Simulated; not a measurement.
Values are calculated unless marked as measured or tabulated.
Species: Pm I. Configuration: [Xe] 4f5 6s2 (the NIST ground configuration). Level of theory: scalar-relativistic Kohn-Sham, BLYP, spin-polarised, spherical densities, finite nucleus; open shells are filled with parallel spins first (spin-orbit coupling, left out, can overturn this in heavy ions); Fermi nuclear charge, rms radius 4.962 fm (a radial shooting solver on a logarithmic mesh with Libxc functionals).

Radial electron density D(r) = 4 pi r^2 rho(r):

r (bohr),D(r) (e/bohr),spin D(r)
0.003332,21.99,0.0000665
0.004552,33.11,0.0000981
0.006169,46.84,0.000134
0.008428,62.24,0.000169
0.01151,75.23,0.000185
0.01573,80.84,0.000169
0.02149,77.23,0.000124
0.02912,71.42,0.0000639
0.03979,76.78,-0.000175
0.05436,96.31,-0.00135
0.07426,106.6,-0.00405
0.1014,90.29,0.00000966
0.1386,79.56,0.0597
0.1878,92.32,0.317
0.2566,77.12,1.07
0.3506,40.44,2.52
0.4789,40.35,4.23
0.6543,38.74,4.89
0.8939,19.77,4.05
1.211,11.07,2.55
1.655,7.072,1.12
2.261,2.854,0.343
3.089,1.028,0.0973
4.22,0.5945,0.0195
5.765,0.2644,-0.00541
7.813,0.05816,-0.00363
10.67,0.004805,-0.000518
14.58,0.0001231,-0.0000203

D(r) has 4 maxima, at r = 0.0161, 0.0713, 0.200, 0.553 bohr, and minima at 0.0308, 0.132, 0.402 bohr, inside which lie 1.94, 11.17, 29.20 electrons.

Timing: the calculation behind this took 0.39 s of wall time on one thread (processor not recorded).
